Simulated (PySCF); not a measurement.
C7H12Si: full NMR table

* Formula: C7H12Si
* SMILES: [SiH3]CC1=CCCC=C1
* InChI: InChI=1S/C7H12Si/c8-6-7-4-2-1-3-5-7/h2,4-5H,1,3,6H2,8H3
* Point group of the computed structure: C1
* Degrees of unsaturation: 3
* Carbon signals: 7
* Proton signals: 7

Molfile (atoms numbered from 1):
```
C7H12Si
     RDKit          3D

 20 20  0  0  0  0  0  0  0  0999 V2000
    2.8230    0.3065    0.5321 Si  0  0  0  0  0  4  0  0  0  0  0  0
    1.6686   -1.0662   -0.1204 C   0  0  0  0  0  0  0  0  0  0  0  0
    0.2519   -0.5968   -0.1621 C   0  0  0  0  0  0  0  0  0  0  0  0
   -0.3651   -0.2190   -1.2842 C   0  0  0  0  0  0  0  0  0  0  0  0
   -1.7981    0.2295   -1.2794 C   0  0  0  0  0  0  0  0  0  0  0  0
   -2.1532    0.9276    0.0324 C   0  0  0  0  0  0  0  0  0  0  0  0
   -1.6040    0.1705    1.2049 C   0  0  0  0  0  0  0  0  0  0  0  0
   -0.4730   -0.5210    1.1008 C   0  0  0  0  0  0  0  0  0  0  0  0
    2.4097    0.7029    1.8790 H   0  0  0  0  0  0  0  0  0  0  0  0
    4.1920   -0.2139    0.5730 H   0  0  0  0  0  0  0  0  0  0  0  0
    2.7468    1.4585   -0.3669 H   0  0  0  0  0  0  0  0  0  0  0  0
    1.7463   -1.9432    0.5250 H   0  0  0  0  0  0  0  0  0  0  0  0
    1.9891   -1.3676   -1.1187 H   0  0  0  0  0  0  0  0  0  0  0  0
    0.1299   -0.2872   -2.2428 H   0  0  0  0  0  0  0  0  0  0  0  0
   -1.9887    0.8967   -2.1220 H   0  0  0  0  0  0  0  0  0  0  0  0
   -2.4396   -0.6521   -1.4112 H   0  0  0  0  0  0  0  0  0  0  0  0
   -1.7209    1.9365    0.0445 H   0  0  0  0  0  0  0  0  0  0  0  0
   -3.2356    1.0370    0.1191 H   0  0  0  0  0  0  0  0  0  0  0  0
   -2.1320    0.2524    2.1438 H   0  0  0  0  0  0  0  0  0  0  0  0
   -0.0521   -1.0404    1.9500 H   0  0  0  0  0  0  0  0  0  0  0  0
  1  2  1  0
  2  3  1  0
  3  4  2  0
  4  5  1  0
  5  6  1  0
  6  7  1  0
  7  8  2  0
  8  3  1  0
  1  9  1  0
  1 10  1  0
  1 11  1  0
  2 12  1  0
  2 13  1  0
  4 14  1  0
  5 15  1  0
  5 16  1  0
  6 17  1  0
  6 18  1  0
  7 19  1  0
  8 20  1  0
M  END
```

PySCF 2.14.0 with density-fitted response routines calculation with coordinates at the GFN2-xTB level and shieldings: GIAO PBE0/pcSseg-1; one averaged value for each set of equivalent atoms, non-relativistic Hamiltonian, gas phase, single conformer.

Shifts are taken against calculated references (same method and geometry level): 1H (σref 31.72), 13C (σref 186.93), 29Si (σref 349.16) against TMS.

| carbon | δC, type | δH (multiplicity) | HMBC from (2–3 bonds) | span of the C tensor (ppm) |
| --- | --- | --- | --- | --- |
| C2 | 21.6, CH2 | 1.77 (q) | H20, H14, H9/H10/H11 | 48 |
| C3 | 141.2, C | – | H19, H20, H14, H9/H10/H11, H15/H16, H12/H13 | 235 |
| C4 | 125.5, CH | 5.70 (t) | H20, H15/H16, H17/H18, H12/H13 | 178 |
| C5 | 26.0, CH2 | 2.22 (m) | H19, H14, H17/H18 | 22 |
| C6 | 26.4, CH2 | 2.19 (m) | H19, H20, H14, H15/H16 | 22 |
| C7 | 135.3, CH | 6.14 (m) | H20, H15/H16, H17/H18 | 211 |
| C8 | 134.9, CH | 6.07 (m) | H19, H14, H17/H18, H12/H13 | 214 |

Other nuclei:
```
     atoms  nucleus                        environment  δ (ppm)  σ (ppm)
H9/H10/H11       1H  hydrogen on a silicon bonded to C     3.84    27.88
       Si1     29Si           silicon bonded to C, 3 H    -67.7    416.9
```

- Carbon types of the structure: 1 × C, 3 × CH, 3 × CH2, leaving 3 H on heteroatoms.
- δC 141.2: fully substituted alkene carbon; an sp2 carbon of a C=C bond.
- δC 135.3, 134.9, 125.5: alkene CH; as expected for a trigonal carbon in a double bond.
- δC 26.4, 26.0: allylic sp3 CH2; a saturated carbon with 2 carbon neighbours and no heteroatom attached.
- δH 2.22, 2.19: hydrogen on an allylic sp3 CH2; allylic position.
- δH 1.77: hydrogen on an allylic sp3 CH2 bonded to Si; allylic position.

Shifts are as computed. Against solution values, carbons near 30 ppm lie about +3 ppm off and those near 130 ppm about +5 ppm. Of 1211 compounds with measured shifts, 218 miss one by over three times the rms of a fit or turn the order of signals round; such compounds aren't used in these exercises. No couplings were computed; multiplicities are counted from neighbouring protons, with m where these are inequivalent, close in shift, in a saturated or five-membered ring or joined by F or P, and br s for small geminal =CH2 splittings.

Run time: the PBE0/pcSseg-1 NMR shielding run behind this (20 atoms in its input) took 31 s of wall time on one thread (processor not recorded).
